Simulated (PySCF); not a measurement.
Ionisation energy of Cm⁷³⁺ by level of theory

Cm⁷³⁺ [Ar] 3d5 (6S) → Cm⁷⁴⁺ [Ar] 3d4 (5D), as a difference of total energies. Calculation: PySCF 2.14, in an uncontracted even-tempered set (17 s from 24 bohr⁻², ratio 2.5; 13 p from 31 bohr⁻², ratio 2.5; 7 d from 31 bohr⁻², ratio 2.5; 4 f from 120 bohr⁻², ratio 2.7; 3 g from 170 bohr⁻², ratio 2.7); scalar relativity by spin-free X2C-1e. Correlated levels: outer shells: [Ne] frozen; virtual orbitals above 40 to 60 times the deepest correlated orbital energy dropped. The calculations carry no spin-orbit coupling.

| method | ionisation energy (eV) |
| --- | --- |
| UHF | 9323.2 |
| LDA | 9316.0 |
| PBE | 9315.6 |
| PBE0 | 9318.0 |
| r2SCAN | 9319.3 |
| M06 | 9320.2 |
| TPSSh | 9315.2 |
| MP2 (outer shells) | 9323.5 |
| SCS-MP2 (outer shells) | 9322.9 |

Spin-orbit coupling is strong in these open shells (close to jj coupling). The scalar numbers leave it out and a first-order estimate fails, so it can dominate the gap to the real levels.

Breit and QED terms and the two-electron picture change are absent.

For comparison: 9180 ± 90 eV (theoretical estimate listed by NIST; NIST Atomic Spectra Database, ionization energies).
